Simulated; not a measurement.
Reactions of C$_{3}$H$_{8}$OSi, SMILES `C[Si]1(C)CO1`.

Computed with an electronic-structure code on PBE0-D4/def2-TZVP structures; ΔE is electronic, products minus reactants. CBS: MP2 limit from def2 TZ/QZ plus the TZ coupled-cluster correction, frozen cores. This one scheme is used for every species. DFT in def2-TZVPP. For Ge outer-core shells are correlated without core-valence functions, which leaves a few kJ/mol of doubt a bond. Scalar relativity is left out up to krypton. One conformer a species, not always the lowest.

| reaction | r2SCAN-D4 (kJ/mol) | CCSD(T)/CBS(def2) (kJ/mol) |
| --- | --- | --- |
| `C[Si]1(C)CO1` + HCl → `C[Si]1(Cl)CO1` + CH₄ | -110 | -105 |
| `C[Si]1(C)CO1` + `N[SiH](O)F` → `CO[SiH](N)F` + `C[SiH]1CO1` | 109 | 109 |
| `C[Si]1(C)CO1` → `C1C[SiH2]CO1` | 97 | 89 |
| `C[Si]1(C)CO1` + `[CH3][Ge]([OH])([OH])[OH]` → `C[O][Ge]([CH3])([OH])[OH]` + `C[SiH]1CO1` | 109 | 109 |

Largest T1 diagnostic: 0.013, for `C[SiH]1CO1`.

Wall-clock times of runs on species here: PBE0-D4/def2-TZVP vibrational analysis (8 runs), 1.5 s to 5.2 min each. They ran on 2 to 4 threads of various AMD EPYC and Arm Neoverse processors (where recorded). Some shared hosts; development build.
